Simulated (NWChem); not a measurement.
System: C3H2F2O; SMILES C1(F)OCC=1F

```xyz
8

F      0.9026     1.7847     0.0000
C      0.1250     0.7245     0.0000
C      0.2403    -0.6056     0.0000
F      1.1409    -1.5366     0.0000
O     -1.0840    -0.9282     0.0000
C     -1.3605     0.5064     0.0000
H     -1.9141     0.7848     0.9087
H     -1.9141     0.7848    -0.9087
```
Atoms are numbered in this order, from 1.

Results from NWChem. The geometry was optimised at PBE0/def2-SVP. Level: PBE/def2-SVP with COSMO at NWChem's default radii, gas-phase geometry; the question gives the dielectric constant.

Q: What does the run give for dielectric constant 3.9? Quantities: electrostatic solvation energy (kcal/mol); dipole in solution (D).

A: 
* **electrostatic solvation energy (kcal/mol)**: -1.9
* **dipole in solution (D)**: 1.67
